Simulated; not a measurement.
Stepwise reaction of `[CH3][In]([SH])[SH]` with hydrogen chloride, as a gas-phase model of exchange steps in deposition or etching. ΔE in kJ/mol.

Calculated with an electronic-structure code (gas phase, PBE0-D4/def2-TZVP geometries, no zero-point term in ΔE). CCSD(T)/CBS adds triple-zeta CCSD(T) − MP2 to the extrapolated MP2 energy (def2 sets, frozen cores). This one scheme is used for every species. Functionals use def2-TZVPP. B3LYP here is the variant with VWN-RPA as its local correlation; programs differ in this. def2 core potentials past Kr. For In outer-core shells are correlated without core-valence functions, which leaves a few kJ/mol of doubt a bond. One conformer a species, not always the lowest.

| step | reaction | PBE-D4 | B3LYP-D4 | ωB97M-V | CCSD(T)/CBS |
| --- | --- | --- | --- | --- | --- |
| 1 | `[CH3][In]([SH])[SH]` + HCl → `[CH3][In]([SH])[Cl]` + H₂S | -29.7 | -35.0 | -35.0 | -32.1 |
| 2 | `[CH3][In]([SH])[Cl]` + HCl → `[CH3][In]([Cl])[Cl]` + H₂S | -21.1 | -26.8 | -27.0 | -24.2 |

Task: By hand: ΔE of the 2 steps together at CCSD(T)/CBS.

Result: (-32.1) + (-24.2) = -56.3 kJ/mol, or -28.1 kJ/mol a step.

In ΔE each step is higher than the one before. All are downhill at CCSD(T)/CBS. PBE-D4 differs from CCSD(T)/CBS by 2.4 to 3.1 kJ/mol a step. Isolated molecules leave out the surface, adducts and barriers. Largest T1 diagnostic: 0.013.

Wall-clock times of runs on species here (2 to 9 atoms): PBE-D4/def2-TZVPP single point (5 runs), 0.2 to 2.7 s each; PBE0-D4/def2-TZVP vibrational analysis (5 runs), 1.5 s to 2.8 min each. They ran on 2 to 4 threads of Arm Neoverse V1 or Intel Xeon Platinum 8375C (where recorded). Some hosts were shared, so the times are rough. The program was a development build.
